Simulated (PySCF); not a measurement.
**How the electrostatic solvation energy scales with the dielectric constant**

System: C₃H₇AlCl₂, singlet, at a GFN2-xTB geometry (such geometries of metal compounds can be far from the true shape). Level: B3LYP/6-31G (PySCF). Sums are taken with unrounded values, so a last digit can differ.

IEF-PCM at a fixed geometry gives E(solvent) - E(gas) = -6.06 kcal/mol in dichloromethane (ε = 8.93). Other solvents: chloroform (ε = 4.7113), n-hexane (ε = 1.8819).

Q: Estimate the other solvents by scaling with f(ε) = (ε - 1)/(2ε + 1) (Onsager, for a dipole).

A: f = 0.4205 for dichloromethane; each estimate is -6.06 × f(ε)/0.4205.
| solvent | f(ε) | estimate (kcal/mol) | IEF-PCM run (kcal/mol) |
|---|---|---|---|
| chloroform | 0.3561 | -5.13 | -4.99 |
| n-hexane | 0.1851 | -2.67 | -2.44 |
The scaling leaves out higher multipoles, the cavity's shape and the solute's polarisation. Cavity and dispersion terms are in neither column.
